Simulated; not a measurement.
`FBOCF` + H₂ → `COBF` + H–F at 700 K and 1 bar (hydrogenolysis of a C–F bond).

Calculated with an electronic-structure code (gas phase, PBE0-D4/def2-TZVP geometries, no zero-point term in ΔE). CBS: MP2 limit from def2 TZ/QZ plus the TZ coupled-cluster correction, frozen cores. This one scheme is used for every species. Each species was taken in one conformer, which may not be the lowest.

```
species  CCSD(T)/CBS energy (Eh)  H − E (kJ/mol)  S (J/(mol·K))
`FBOCF`               -339.50375           193.8          395.6
     H₂                 -1.17544            46.8          155.3
 `COBF`               -240.31409           207.2          369.4
    H–F               -100.39570            45.2          198.5
```

H − E and S are ideal-gas, rigid-rotor, harmonic terms from PBE0-D4/def2-TZVP, for one conformer and one mirror image of each species. For small species the MP2-based limit differs from directly extrapolated CCSD(T) by up to some mEh (0.8 for H₂); such offsets cancel only in part. 1 Eh = 2625.50 kJ/mol, R = 8.31446 J/(mol·K).

Task: By hand: ΔE, ΔH, ΔS and ΔG.

Result: ΔE = (-240.31409) + (-100.39570) − (-339.50375) − (-1.17544) = -0.03060 Eh = -80.3 kJ/mol. Δ(H − E) = 207.2 + 45.2 − 193.8 − 46.8 = 11.8, so ΔH = -68.5 kJ/mol. ΔS = 369.4 + 198.5 − 395.6 − 155.3 = 17.0 J/(mol·K). ΔG = -68.5 − 700 × (17.0)/1000 = -80.4 kJ/mol.

Task: By hand: the equilibrium constant, and the temperature at which ΔG would vanish if ΔH and ΔS stayed fixed.

Result: log₁₀ K = −ΔG/(RT ln 10) = 6.0. ΔH and −TΔS have one sign here, so there is no such temperature.

ΔH outweighs TΔS. A doubt of 5 kJ/mol in ΔE shifts log₁₀ K by 0.4 here. Other conformers and mirror images would add mixing entropy, several J/(mol·K) or more a flexible species. These are equilibria of isolated gas molecules and say nothing of rates. Largest T1 diagnostic: 0.013 (customary marks: 0.02 for closed shells, 0.045 for open ones).

Wall times of runs on species here (2 to 8 atoms): PBE0-D4/def2-TZVP relaxation (4 runs), 0.15 to 43 s each; PBE0-D4/def2-TZVP vibrational analysis (4 runs), 0.15 s to 2.9 min each. They ran on 2 threads of Arm Neoverse N1 (where recorded). Some hosts were shared, and the program was a development build.
